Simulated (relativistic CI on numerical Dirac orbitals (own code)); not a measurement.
Computed by Dirac-Coulomb-Breit CI, separate exchange-only KLI orbitals for each configuration, QED by a radiative potential, unscaled Slater integrals (own radial code, finite nucleus).

The strongest absorption lines from the ground level of an ion, among the configurations computed and to levels below about 146 eV (vacuum wavelength in nm, gf): 8.4637 (1.4), 8.5847 (0.75), 8.6103 (4.1), 8.6368 (1), 8.6374 (6.7), 8.6990 (8.9), 8.7894 (0.98), 8.9324 (4.3).

(1) Which ion is it?
A. Ac XIX
B. Pa XXI
C. Pa XIX
D. Pa XXIII

Answers

(1) B. Pa XXI has 71 electrons and the ground level 5s2.5p6.5d3 4F_3/2; the strongest line goes to 5s2.5p6.5d2.5f 4G°_5/2. The pattern of lines fixes the number of electrons, and along that sequence the line energies rise steadily with the charge (about as its square where n changes within one kind of shell, about linearly where n is kept but much faster in heavy ions where fine structure, which grows about as Z⁴, sets the gap, and irregularly where shells cross), which fixes Z. Configurations outside the model, such as inner-shell arrays, can give stronger lines. At this charge energies of transitions that change n are usually good to better than 1 %, and those within a shell (Δn = 0) to a few per cent. Terms inside the open d or f shell come out 10 to 20 % too wide with unscaled integrals.

LS names give the leading component of a level, which can be under half, so a name can repeat, a term be missing and a line seem to break the LS rules.

The calculation behind this took 4.8 s (wall time) on one thread of Arm Neoverse N1. The host was shared, so the time is rough.
